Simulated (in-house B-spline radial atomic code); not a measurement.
How numerical settings move a run on neutral hassium, [Rn] 5f14 6d6 7s2. Computed with an all-electron radial atomic-structure program (B-spline basis): Dirac-Kohn-Sham PBE0, spherical fractional occupations, Fermi nucleus of rms radius 5.96664 fm.

Command:
```bash
python run_scf.py task.json out
```
Settings of the sound reference run:
```
Z                108
electrons        108
configuration    [Rn] 5f14 6d6 7s2
hamiltonian      dirac
method           pbe0
spin_polarised   False
nucleus          fermi
rms_radius       5.966643
mass_number      269
atomic_mass      269.1336
speed_of_light   137.036
knot_spacing     0.22
spline_order     8
gauss_points     12
box_radius       50
max_iterations   70
damping          0.5
damped_steps     3
diis_vectors     10
tolerance        1e-08
start            Thomas-Fermi
```

Run time, properties included: 2.6 s on 1 thread of Arm Neoverse V1, on a shared host.

It converges in 10 iterations to -42856.926154 hartree, with 6d5/2 at -4.82213 eV. The other runs change the listed settings, some to values that make no sense; their results aren't properties of the atom or ion. Radii are in bohr (the nuclear one in fm), a minus after a letter asks for a j subshell, and «unchanged» means within 1e-8 hartree. The run stops when the residual is below 10 × tolerance × max(1, Z/10), or a noise floor if that is larger, and the energy moves by less than 1e-8 × √|E| hartree; so very loose and very tight tolerances often act alike.

```tsv
changed settings	outcome
method = r2scan	stopped with error: meta-GGAs are not served with the Dirac Hamiltonian
max_iterations = 75, diis_vectors = 0, tolerance = 0.0001, start = bare nucleus	converged in 15 iterations, energy +7.31e-07 hartree from the reference, 6d5/2 level +3.1e-03 eV
gauss_points = 16, max_iterations = 5, damped_steps = 1, tolerance = 0.01	not converged after 5 iterations, last residual 1.6e-02, last energy +1.51e-02 hartree from the reference
first_knot = 9.26e-06	converged in 10 iterations, energy +7.73e-06 hartree from the reference
gauss_points = 6	converged in 10 iterations, energy +7.60e-07 hartree from the reference
first_knot = 0.000926	converged in 10 iterations, energy -8.66e+00 hartree from the reference, 6d5/2 level +3.2e-03 eV
first_knot = 0.00278	converged in 10 iterations, energy +1.83e+01 hartree from the reference, 6d5/2 level -6.9e-03 eV
first_knot = 9.26e-05	converged in 10 iterations, energy -1.81e-04 hartree from the reference, 6d5/2 level +4.0e-06 eV
gauss_points = 5	converged in 10 iterations, energy -1.64e-05 hartree from the reference
tolerance = 1e-06	converged in 9 iterations, energy +1.80e-08 hartree from the reference, 6d5/2 level +1.6e-03 eV
max_iterations = 5, damping = 0.2, damped_steps = 30	not converged after 5 iterations, last residual 1.8e-01, last energy +1.48e+00 hartree from the reference
electrons = 109, configuration = [Rn] 5f14 6d6 7s2 3f1, max_iterations = 50	stopped with error: there is no 3f shell
electrons = 109, configuration = [Rn] 5f14 6d6 7s2 8s-1, max_iterations = 75	stopped with error: j subshells need the Dirac Hamiltonian and l > 0
gauss_points = 16	converged in 10 iterations, energy unchanged
```

**Question.** What happens with gauss_points = 5, box_radius = 15, max_iterations = 60, damped_steps = 8?

**Answer.** Converged in 13 iterations, energy -1.61e-05 hartree from the reference, 6d5/2 level +8.9e-05 eV (the program warns: 6d5/2 reaches the box edge).

**Question.** What happens with tolerance = 1e-13?

**Answer.** Converged in 11 iterations, energy unchanged, 6d5/2 level +5.8e-05 eV.

**Question.** What happens with gauss_points = 4?

**Answer.** Converged in 10 iterations, energy +3.12e-04 hartree from the reference, 6d5/2 level +6.2e-07 eV.

**Question.** What happens with max_iterations = 12, diis_vectors = 0?

**Answer.** Not converged after 12 iterations, last residual 7.6e-05, last energy +5.00e-09 hartree from the reference.
